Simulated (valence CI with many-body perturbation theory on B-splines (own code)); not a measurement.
Results of a calculation; reference values are marked as such.
Hyperfine factors and g values of Hs¹⁰³⁺

Method: relativistic CI+MBPT: three valence electrons over a frozen Dirac-Fock core [He], a basis of 11 s, 11 p, 9 d, 7 f, 5 g, 2 h, 1 i functions for each j, with the one-electron correlation potential Σ1, the two-electron term Σ2, the three-electron term Σ3, Breit, model QED; selected CI, second order for the rest (own B-spline code, finite nucleus).

The last digits are not significant, and no measured levels were compared; by estimate large intervals hold to a few tenths of a per cent, small ones and those within an open d or f shell to about a per cent.

A/g_I is the dipole constant over the nuclear g factor μ/I (μ in nuclear magnetons, uniformly magnetised nucleus), B/Q the quadrupole constant per barn. Both hold the static response of the core; the bare values leave it out. Large factors of s and p1/2 electrons are usually good to 5 to 10 %; those of open d and f shells near neutrality can be off by tens of per cent, and small factors of p3/2, d and f electrons come from cancelling terms and can be off by a factor of two or in sign, in half-filled shells by more. B is blank for J = 1/2, where it vanishes, and for nearly pure S terms. Energies count from the lowest level.

Levels are named by their leading jj configuration (3d3/2^4 stands for four electrons in 3d with j = 3/2), which in mixed levels can hold well under half, so a name can repeat and another be missing. Letters in brackets count levels of one name in rising energy.

```csv
Level,E (Ry),g,A/g_I (MHz),A/g_I bare,B/Q (MHz/b),B/Q bare
(2s^2 2p1/2) J=1/2,0.0,0.537,7.90e+07,7.88e+07,,
(2s 2p1/2^2) J=1/2,37.8,1.896,1.99e+08,1.97e+08,,
(2s^2 2p3/2) J=3/2,686.8,1.252,3020000,3070000,6590000,6600000
(2s 2p1/2 2p3/2) J=3/2 [a],712.0,1.565,4.17e+07,4.13e+07,5100000,5100000
(2s 2p1/2 2p3/2) J=5/2,714.7,1.237,5.77e+07,5.73e+07,6220000,6230000
(2s 2p1/2 2p3/2) J=3/2 [b],725.2,0.928,712000,992000,3040000,3050000
(2s 2p1/2 2p3/2) J=1/2,725.6,1.274,-8.82e+07,-8.73e+07,,
(2p1/2^2 2p3/2) J=3/2,763.3,1.256,2850000,2990000,6460000,6470000
(2s 2p3/2^2) J=5/2,1400.9,1.374,4.26e+07,4.23e+07,341000,342000
(2s 2p3/2^2) J=1/2,1415.2,1.868,2.01e+08,1.99e+08,,
(2s 2p3/2^2) J=3/2,1415.3,1.127,-3.67e+07,-3.62e+07,-279000,-279000
(2p1/2 2p3/2^2) J=3/2,1443.0,1.396,-1.25e+07,-1.22e+07,138000,138000
(2p1/2 2p3/2^2) J=5/2,1443.9,1.109,1.82e+07,1.83e+07,-12200,-12200
(2p1/2 2p3/2^2) J=1/2,1452.1,0.537,7.96e+07,7.93e+07,,
(2s^2 3s) J=1/2,2046.4,1.949,5.91e+07,5.87e+07,,
(2s^2 3p1/2) J=1/2,2057.7,0.621,2.47e+07,2.46e+07,,
(2s 2p1/2 3s) J=1/2 [a],2070.1,2.340,1.22e+08,1.21e+08,,
(2s 2p1/2 3s) J=3/2,2072.5,1.458,1.13e+08,1.12e+08,-226000,-226000
(2s 2p1/2 3s) J=1/2 [b],2077.8,0.565,1.03e+08,1.03e+08,,
(2s 2p1/2 3p1/2) J=1/2 [a],2079.3,0.195,-2260000,-1820000,,
(2s 2p1/2 3p1/2) J=3/2,2081.4,1.012,1.02e+08,1.01e+08,-215000,-215000
(2s 2p1/2 3p1/2) J=1/2 [b],2089.6,1.830,2.04e+08,2.03e+08,,
(2p1/2^2 3s) J=1/2,2113.9,1.952,5.83e+07,5.78e+07,,
(2p1/2^2 3p1/2) J=1/2,2121.9,0.613,2.50e+07,2.50e+07,,
(2p3/2^3) J=3/2,2137.4,1.249,2890000,3030000,-6650000,-6660000
(2s^2 3p3/2) J=3/2,2260.8,1.298,960000,986000,2210000,2220000
(2s^2 3d3/2) J=3/2,2267.1,0.764,614000,615000,437000,439000
(2s 2p1/2 3p3/2) J=3/2 [a],2284.4,1.381,9000000,8920000,2180000,2180000
(2s 2p1/2 3p3/2) J=5/2,2286.9,1.263,5.67e+07,5.63e+07,1980000,1980000
(2s 2p1/2 3p3/2) J=3/2 [b],2287.8,1.190,3.01e+07,2.99e+07,639000,639000
(2s 2p1/2 3p3/2) J=1/2,2288.2,1.354,-9.20e+07,-9.13e+07,,
(2s 2p1/2 3d3/2) J=3/2 [a],2289.7,0.586,-1.33e+07,-1.31e+07,415000,417000
(2s 2p1/2 3d3/2) J=5/2,2292.3,0.945,5.65e+07,5.61e+07,215000,217000
(2s 2p1/2 3d3/2) J=3/2 [b],2293.7,1.064,5.16e+07,5.11e+07,265000,266000
(2s 2p1/2 3d3/2) J=1/2,2294.2,0.464,-9.27e+07,-9.20e+07,,
(2s^2 3d5/2) J=5/2,2310.8,1.167,261000,260000,425000,426000
(2p1/2^2 3p3/2) J=3/2,2326.5,1.294,89900,134000,2150000,2160000
(2p1/2^2 3d3/2) J=3/2,2331.5,0.763,530000,529000,414000,416000
(2s 2p1/2 3d5/2) J=5/2 [a],2333.7,1.280,1.13e+07,1.12e+07,413000,414000
(2s 2p1/2 3d5/2) J=7/2,2336.2,1.180,4.03e+07,4.00e+07,184000,186000
```

The calculation behind this took 2.7 min (wall time) on one thread of Intel Xeon Platinum 8259CL (Skylake/Cascade Lake). The host was shared, so the time is rough.
